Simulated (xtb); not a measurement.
Intended: C4H9NO (SMILES CC(=O)N(C)C), singlet, geometry from GFN2-xTB, GFN2-xTB (xtb 6.7.1).

xtb was given this input:
```
$ xtb mol.xyz --gfn 2 --chrg 0 --uhf 0 --json

# file mol.xyz
14

C    -1.67732196   -0.50074772   -0.65125544
N    -0.57422778   -0.00792134    0.14175086
C    -0.86869143    0.33280828    1.51208061
C     0.67424499   -0.00386145   -0.38905005
C     1.78455202    0.44966916    0.53412904
O     0.88585823   -0.33651426   -1.53961564
H    -2.44944444    0.26546260   -0.74932265
H    -2.11223673   -1.39244003   -0.19336541
H    -0.34513720    1.23939610    1.81400081
H    -0.59346284   -0.47578459    2.19769932
H    -1.93881019    0.51078421    1.60496050
H     2.72960926    0.32720761    0.01256754
H     1.66052237    1.49927813    0.79283406
H     1.79692460   -0.14057928    1.44710246
```

The log (banner, timings and long lists left out):

```
   ID    Z sym.   atoms
    1    6 C      1, 3-5
    2    7 N      2
    3    8 O      6
    4    1 H      7-14

           -------------------------------------------------
          |                Calculation Setup                |
           -------------------------------------------------

           -------------------------------------------------
          |                 G F N 2 - x T B                 |
           -------------------------------------------------

          ...................................................
          :                      SETUP                      :
          :.................................................:
          :  # basis functions                  32          :
          :  # atomic orbitals                  32          :
          :  # shells                           20          :
          :  # electrons                        35          :
          :  max. iterations                   250          :
          :  Hamiltonian                  GFN2-xTB          :
          :  restarted?                      false          :
          :  GBSA solvation                  false          :
          :  PC potential                    false          :
          :  electronic temp.          300.0000000     K    :
          :  accuracy                    1.0000000          :
          :  -> integral cutoff          0.2500000E+02      :
          :  -> integral neglect         0.1000000E-07      :
          :  -> SCF convergence          0.1000000E-05 Eh   :
          :  -> wf. convergence          0.1000000E-03 e    :
          :  Broyden damping             0.4000000          :
          :  net charge                          0          :
          :  unpaired electrons                  0          :
          ...................................................

 iter      E             dE          RMSdq      gap      omega  full diag
   1    -19.7080902 -0.197081E+02  0.408E+00    4.40       0.0  T
   2    -19.7652276 -0.571373E-01  0.230E+00    4.48       1.0  T
   3    -19.7675664 -0.233887E-02  0.124E+00    4.69       1.0  T
   4    -19.7682267 -0.660281E-03  0.185E-01    4.50       1.0  T
   5    -19.7685378 -0.311060E-03  0.843E-02    4.58       1.0  T
   6    -19.7685502 -0.124252E-04  0.430E-02    4.57       1.0  T
   7    -19.7685508 -0.615718E-06  0.851E-03    4.56       3.1  T
   8    -19.7685510 -0.243007E-06  0.340E-03    4.56       7.9  T
[...]
         :: total energy             -19.537392742592 Eh    ::
[...]
    13   1 H        0.925     0.054     2.271     2.357
    14   1 H        0.925     0.053     2.284     2.363

 Mol. C6AA /au·bohr⁶  :       1674.121668
 Mol. C8AA /au·bohr⁸  :      36084.528719
 Mol. α(0) /au        :         62.164206

Wiberg/Mayer (AO) data.
largest (>0.10) Wiberg bond orders for each atom

 ---------------------------------------------------------------------------
     #   Z sym  total        # sym  WBO       # sym  WBO       # sym  WBO
 ---------------------------------------------------------------------------
     1   6 C    3.089 --     2 N    1.032     8 H    0.977     7 H    0.976
     2   7 N    3.471 --     4 C    1.218     1 C    1.032     3 C    0.980
                             6 O    0.194
     3   6 C    3.970 --     2 N    0.980    11 H    0.978    10 H    0.972
                             9 H    0.970
     4   6 C    3.952 --     6 O    1.686     2 N    1.218     5 C    0.982
     5   6 C    3.995 --    12 H    0.982     4 C    0.982    14 H    0.973
                            13 H    0.967
     6   8 O    2.002 --     4 C    1.686     2 N    0.194
     7   1 H    0.997 --     1 C    0.976
     8   1 H    0.997 --     1 C    0.977
     9   1 H    0.996 --     3 C    0.970
    10   1 H    0.997 --     3 C    0.972
    11   1 H    0.997 --     3 C    0.978
    12   1 H    0.995 --     5 C    0.982
    13   1 H    0.997 --     5 C    0.967
    14   1 H    0.997 --     5 C    0.973
 ---------------------------------------------------------------------------

Topologies differ in total number of bonds
Writing topology from bond orders to xtbtopo.mol

molecular dipole:
                 x           y           z       tot (Debye)
 q only:       -0.675       0.378       1.539
   full:       -0.774       0.453       1.890       5.317
molecular quadrupole (traceless):
                xx          xy          yy          xz          yz          zz
 q only:        3.260       1.349       0.060       2.574      -0.475      -3.320
  q+dip:        4.262       1.376       1.304       2.752      -1.705      -5.566
   full:        3.871       1.324       1.308       2.726      -1.572      -5.179

           -------------------------------------------------
          | TOTAL ENERGY              -19.537392742592 Eh   |
          | GRADIENT NORM               0.054710832495 Eh/α |
          | HOMO-LUMO GAP               4.562707034217 eV   |
           -------------------------------------------------

normal termination of xtb
```

### Question
Why isn't this the intended calculation, and what should change?

### Answer
The line of atom 8 (H) was lost. The run ends without an error, but with the wrong result: -19.53739 Eh against -20.15427 Eh for the correct input (387.1 kcal/mol). Signs: gap 4.56 eV in place of 5.09 eV; gradient norm 0.055 Eh/bohr in place of 0.000 Eh/bohr. Mend: put the missing hydrogen line back.
```diff
 # file mol.xyz
-14
+15
+H     -1.29193779    -0.75297076    -1.63723256
```
